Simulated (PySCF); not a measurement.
## Substituent chemical shifts

Parent skeleton `[CH3:1][AsH2:2]`; one hydrogen on atom 1 is replaced by X. Hydrogens on one atom are averaged.

Method: geometry: PBE0-D3(BJ)/def2-SVP, NMR shieldings at PBE0/pcSseg-1/GIAO, in PySCF (fast rotation and ring inversion assumed for equivalent nuclei, no solvent model, single conformer, non-relativistic Hamiltonian).

Scale: TMS for 13C (σ = 184.41 ppm) and 1H (σ = 31.27 ppm); AsH3 for 75As (σ = 1910.42 ppm) (reference shieldings calculated alike).

Parent (X = H): C1 -2.1, As2 199.1, H(C1) 0.90, H(As2) 3.05 ppm. Effects are Δδ = δ(X) − δ(H), positive for deshielding.

Known members:
```tsv
X	C1	As2	H(C1)	H(As2)
COOCH3	+24.0	-12.7	+1.68	+0.01
CH2SiH3	+16.4	+56.5	+0.65	+0.16
```

Four more derivatives gave (Δδ, ppm):
| compound | C1 | As2 | H(C1) | H(As2) |
| --- | --- | --- | --- | --- |
| 1 | +29.6 | +192.1 | +1.56 | +0.19 |
| 2 | -0.8 | +11.4 | -0.15 | -0.05 |
| 3 | +47.5 | +174.7 | +2.20 | +0.50 |
| 4 | +17.0 | +36.5 | +1.12 | -0.04 |

Q: Their substituents are 4-pyridyl, B(OMe)2, C(S)CH3, CH=NMe. Which is which?

A: 1: X = 4-pyridyl ([AsH2]Cc1ccncc1); 2: X = B(OMe)2 (COB(C[AsH2])OC); 3: X = C(S)CH3 (CC(=S)C[AsH2]); 4: X = CH=NMe (C/N=C\C[AsH2]).

Timing: 7 timed runs behind this (PBE0/pcSseg-1 NMR shielding; inputs of 7 to 17 atoms) took 3.5 to 64 s of wall time each (median 17 s), on one thread of various AMD EPYC and Arm Neoverse processors. The hosts were shared with other jobs, which can slow a run.
